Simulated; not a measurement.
## Redistribution: C3H3F3O + C3H7FO → C3H4F2O + C3H6F2O

Species: C3H3F3O `FC(F)C1OC1F`, singlet; C3H7FO `COC(C)F`, singlet; C3H4F2O `FC(F)C1CO1`, singlet; C3H6F2O `CC(F)OCF`, singlet. The partners trade F for H; both sit on C, so the bond types are kept.

Shapes, held fixed at every level: PBE0-D4/def2-TZVP. Flexible molecules stand in one conformer, not always the lowest. Programs: an electronic-structure code. The zero-point and thermal change to 298 K, harmonic and unscaled (PBE0-D4/def2-TZVP), is +2.1 kJ/mol.

| level | kind | ΔH(298 K) (kJ/mol) | less CCSD(T)/CBS estimate | core time (sum over the molecules) |
| --- | --- | --- | --- | --- |
| PBE-D4/def2-TZVPP | GGA | -2.1 | +5.4 | 43 s |
| BHLYP-D4/def2-TZVPP | global hybrid | -7.2 | +0.3 | 49 s |
| PBE0-D4/def2-TZVPP | global hybrid | -4.2 | +3.3 | 47 s |
| r2SCAN0-D4/def2-TZVPP | global hybrid | -5.0 | +2.5 | 80 s |
| wB97X-V/def2-TZVPP | range-separated hybrid | -5.4 | +2.1 | 2 min |
| B2PLYP/def2-TZVPP | double hybrid | -6.4 | +1.1 | 90 s |
| CCSD/def2-TZVPP | coupled cluster or CI | -7.9 | -0.4 | – |
| CCSD(T)/CBS estimate | coupled cluster or CI | -7.5 | 0.0 | 58 min |

The highest level, CCSD(T)/CBS estimate, gives ΔH(298 K) = -7.5 kJ/mol; the levels span -7.9 to -2.1. The column of differences is taken from that level and isn't an error. No measured value is set beside it here. The CBS estimate extrapolates MP2 from def2-TZVPP and def2-QZVPP and adds CCSD(T) − MP2 in the triple-zeta set, cores frozen. Core time is wall time times threads, on shared x86 and Arm servers, and rough.

Timing: 32 of the runs behind this (inputs of 10 to 12 atoms) took 2.5 s to 6.3 min of wall time each (median 6 s), on 2 to 4 threads (processor not recorded), plus one NVIDIA H100 GPU for one of the runs. Some GPUs were shared, so the times are rough. The program was a development build.
